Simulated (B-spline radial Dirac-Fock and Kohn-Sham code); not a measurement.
**Subshell photoionisation cross sections of Hs⁵⁺ against photon energy**

System: hassium as Hs⁵⁺ in the configuration [Rn] 5f14 6d3 (predicted ground configuration).

Level of theory: independent-particle photoionisation in a Dirac-Hartree-Slater potential with a Latter tail, all multipoles, thresholds from Dirac-Fock ΔSCF; a radial finite-basis atomic code. Values are in kb; a dash marks an energy below the computed threshold. Values for outer subshells far above threshold carry numerical ripple of a few per cent.

```
hν (eV)  2p3/2   4p1/2    4f5/2    6p1/2     6d3/2
    158      –       –        –      427      35.7
    200      –       –        –      207      14.7
    280      –       –        –     76.7      6.92
    600      –       –        –     9.43      5.19
    787      –       –        –     5.16      4.33
 1253.6      –       –      961     2.45      2.83
   1680      –       –      497     1.74      1.91
   2270      –       –      226     1.24      1.22
   2690      –    8.60      139     1.01     0.907
   6000      –    5.32     10.5    0.381     0.178
 8047.8      –    3.70     3.67    0.240    0.0878
 9251.7      –    3.04     2.19    0.192    0.0614
  12000      –    2.06    0.814    0.126    0.0309
  27200   12.1   0.456   0.0294   0.0269   0.00279
59318.2   1.29  0.0823  0.00101  0.00481  0.000214
```

At 59318.2 eV the multipoles beyond E1 give 17.3 % of 2p3/2, 9.3 % of 4p1/2, 52.3 % of 4f5/2, 9.4 % of 6p1/2, 32.3 % of 6d3/2.
